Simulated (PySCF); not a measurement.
This PySCF input asks for the NMR shieldings of SMILES C/C=C\C/C(=C/Br)B(F)F, C$_{6}$H$_{8}$BBrF$_{2}$; the geometry comes from GFN2-xTB.

```python
import basis_set_exchange as bse
import numpy as np
from pyscf import gto, dft
from pyscf.prop import nmr

atoms = """
C     2.415287   -0.135858   -1.002565
C     1.708546   -1.016302   -0.027567
C     0.685255   -0.699155    0.751213
C    -0.019712    0.627586    0.820317
C    -1.442631    0.443876    0.336989
C    -2.427632    0.494425    1.238720
Br   -4.259464    0.271045    0.878990
B    -1.633608    0.158316   -1.184607
F    -2.752602   -0.257193   -1.736887
F    -0.647543    0.324606   -2.045589
H     3.486302   -0.324429   -0.966508
H     2.239381    0.918334   -0.811712
H     2.069391   -0.359580   -2.011434
H     2.090864   -2.028300    0.022133
H     0.264816   -1.451615    1.406092
H    -0.016984    0.991128    1.850928
H     0.476748    1.358434    0.183647
H    -2.245173    0.690998    2.286184
"""
names = dict.fromkeys(["C", "Br", "B", "F", "H"], "pcSseg-1")
basis = {el: gto.basis.parse(bse.get_basis(n, elements=[el], fmt="nwchem")) for el, n in names.items()}
mol = gto.M(atom=atoms, basis=basis, charge=0, verbose=0)
mf = dft.RKS(mol, xc="PBE0")
mf.grids.level = 2
mf.grids.alignment = dft.numint.BLKSIZE   # the property module wants whole blocks of grid points
mf.conv_tol = 1e-9
mf.kernel()

calc = nmr.RKS(mf)   # GIAO
C = mf.mo_coeff
Co = C[:, mf.mo_occ > 0]
resp = mf.gen_response(singlet=True, hermi=2)
def vind(x):   # induced exchange potential for any number of trial vectors
    d = np.einsum("pi,xij,qj->xpq", C, 2 * x.reshape(-1, C.shape[1], Co.shape[1]), Co, optimize=True)
    return np.einsum("xpq,pi,qj->xij", resp(d - d.transpose(0, 2, 1)), C, Co, optimize=True).ravel()
mo1, _ = nmr.rhf.solve_mo1(calc, with_cphf=vind)
sigma = calc.kernel(mo1)
for i, s in enumerate(sigma):   # ppm
    print("%2d %-2s %9.2f" % (i, mol.atom_pure_symbol(i), np.trace(s) / 3))
```

Task: What are the results?

Result: 
```
 0 C     170.66
 1 C      50.41
 2 C      52.96
 3 C     147.90
 4 C      44.14
 5 C      33.17
 6 Br   2001.36
 7 B      77.61
 8 F     245.25
 9 F     251.24
10 H      30.04
11 H      29.56
12 H      29.76
13 H      25.80
14 H      26.43
15 H      29.11
16 H      28.08
17 H      24.41
```

These numbers come from an equivalent density-fitted implementation of the same equations, which agrees with the script to about 0.01 ppm for H and up to a few tenths of a ppm for heavy atoms, so last digits may differ.

Relativistic effects, spin–orbit coupling among them, are left out; they matter for Br and for the light atoms bonded to it.

Size and cost of the density-fitted run: 234 basis functions, 100 s wall time on 1 thread of an Arm Neoverse N1, shared host; peak memory 0.97 GiB.
